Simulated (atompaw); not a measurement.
## At (Z = 85): variants of one PAW (atompaw) potential

Base potential:

| Property | Result |
| --- | --- |
| Element | At |
| Generator | atompaw 4.2.0.5 |
| Type | PAW |
| Functional | LDA (PW92) |
| Relativity | scalar-relativistic |
| Frozen core | [Xe] 4f14 |
| Valence charge | 17 |
| Reference configuration | 5d10 6s2 6p5 |
| Partial waves | 6s (bound): rc 2.30 bohr; 6s channel at 2.65 Ry: rc 2.30 bohr; 6p (bound): rc 2.30 bohr; 6p channel at 0.45 Ry: rc 2.30 bohr; 5d (bound): rc 2.30 bohr; 5d channel at 2.25 Ry: rc 2.30 bohr |
| Local potential | bessel scheme, radius 1.65 bohr |
| Core correction | smooth core density matched at 1.85 bohr |
| Augmentation charge | sinc compensation charge, radius 1.90 bohr; PAW radius 2.30 bohr; waves and projectors: custom polynom vanderbiltortho |

Cutoffs, loose and tight: the cutoffs (Ry, on a coarse ladder) from which the occupation-weighted sum of valence levels, in a spherical-Bessel basis at the reference potential, stays within 10 and 1 mRy of its value at 400 Ry. They see the waves, projectors and local potential, not the compensation charge or the core. A dash means not determined.

```csv
change,outcome,"cutoff, loose","cutoff, tight",bound ghosts
base,generated,30 Ry,50 Ry,none
wave 5d (bound): rc 2.30 bohr becomes 5d (bound): rc 1.20 bohr,generated,90 Ry,120 Ry,none
wave 5d (bound): rc 2.30 bohr becomes 5d (bound): rc 1.42 bohr,generated,80 Ry,140 Ry,none
wave 5d (bound): rc 2.30 bohr becomes 5d (bound): rc 1.58 bohr,generated,70 Ry,110 Ry,none
wave 5d (bound): rc 2.30 bohr becomes 5d (bound): rc 1.72 bohr,generated,55 Ry,90 Ry,none
wave 5d (bound): rc 2.30 bohr becomes 5d (bound): rc 1.84 bohr,generated,50 Ry,80 Ry,none
wave 5d (bound): rc 2.30 bohr becomes 5d (bound): rc 2.02 bohr,generated,40 Ry,70 Ry,none
wave 5d (bound): rc 2.30 bohr becomes 5d (bound): rc 2.24 bohr,generated,35 Ry,50 Ry,none
```

Cost: 8 timed runs behind this took 6 to 6.6 s of wall time each (median 6.3 s), on one thread (processor not recorded).
